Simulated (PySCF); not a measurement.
## How methods differ on the ionisation energy of Rn⁶³⁺

Rn⁶³⁺ [Ar] 3d5 (6S) → Rn⁶⁴⁺ [Ar] 3d4 (5D), as a difference of total energies. Computed with PySCF 2.14 in an uncontracted even-tempered set (17 s from 18 bohr⁻², ratio 2.5; 13 p from 23 bohr⁻², ratio 2.5; 7 d from 23 bohr⁻², ratio 2.5; 4 f from 88 bohr⁻², ratio 2.7; 3 g from 130 bohr⁻², ratio 2.7), with the spin-free X2C one-electron Hamiltonian (Gaussian nucleus). Correlated levels: outer shells: [Ne] frozen; virtual orbitals above 40 to 60 times the deepest correlated orbital energy dropped. The calculations carry no spin-orbit coupling.

```json
{"method": "UHF", "ionisation energy (eV)": "7056.9"}
{"method": "MP2 (outer shells)", "ionisation energy (eV)": "7057.1"}
{"method": "SCS-MP2 (outer shells)", "ionisation energy (eV)": "7056.5"}
{"method": "CCSD (outer shells)", "ionisation energy (eV)": "7056.9"}
{"method": "CCSD(T) (outer shells)", "ionisation energy (eV)": "7056.9"}
```

Spin-orbit coupling is strong in these open shells (close to jj coupling). The scalar numbers leave it out and a first-order estimate fails, so it can dominate the gap to the real levels.

Breit and QED terms and the two-electron picture change are absent.

For comparison: 6964 ± 19 eV (theoretical estimate listed by NIST; NIST Atomic Spectra Database, ionization energies).
